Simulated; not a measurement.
Reactions of CH$_{5}$ClO$_{2}$Si (`OC(Cl)O[SiH3]`).

Program: an electronic-structure code. Geometries: PBE0-D4/def2-TZVP. ΔE: electronic, gas phase. CBS: MP2 limit from def2 TZ/QZ plus the TZ coupled-cluster correction, frozen cores. This one scheme is used for every species. Each species was taken in one conformer, which may not be the lowest.

Question: Order these by ΔE at CCSD(T)/CBS, lowest first. (Best estimate.)
A. `OC(Cl)O[SiH3]` + H–F → `OC(F)Cl` + `O[SiH3]`
B. `OC(Cl)O[SiH3]` → `O[SiH2]C(O)Cl`
C. `OC(Cl)O[SiH3]` + H₂ → `OCO[SiH3]` + HCl
D. `OC(Cl)O[SiH3]` + H–F → `OC(F)O[SiH3]` + HCl
E. `OC(Cl)O[SiH3]` → `O[SiH](O)CCl`
F. `OC(Cl)O[SiH3]` → `CO[SiH](O)Cl`
G. `OC(Cl)O[SiH3]` + `CC(C)N` → `CC(C)N[SiH3]` + `OC(O)Cl`

Answer: F (-321.8 kJ/mol), E (-238.6 kJ/mol), C (-56.0 kJ/mol), B (-43.0 kJ/mol), D (-21.4 kJ/mol), A (+2.2 kJ/mol), G (+42.7 kJ/mol).

Largest T1 diagnostic: 0.012, for `OC(F)O[SiH3]`.

Wall-clock times of runs on species here: PBE0-D4/def2-TZVP vibrational analysis (12 runs), 0.15 s to 5.1 min each. They ran on 2 to 4 threads of various Arm Neoverse and Intel Xeon processors (where recorded). Some shared hosts; development build.
